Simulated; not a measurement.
Se (SMILES [Se]), triplet.

The program was given this input:
Input:
```yaml
crystal:
  periodic: [false, false, false]
  atoms:
    - {symbol: Se, position_ang: [0.00000000, 0.00000000, 0.00000000]}
basis:
  gaussian:
    orbitals: 6-311G__.json
hamiltonian:
  xc: b3lyp
magnetization: {spin_polarized: true, initial_magnetization: 2}
```
The basis file holds 6-311G** in the JSON format of the Basis Set Exchange.

Question: What does this run give for the number of basis functions, <S^2>, total energy?

Answer: 
```json
{
 "number_of_basis_functions": "44",
 "<S^2>": "2.002",
 "total_energy": "-2401.4899 Eh"
}
```
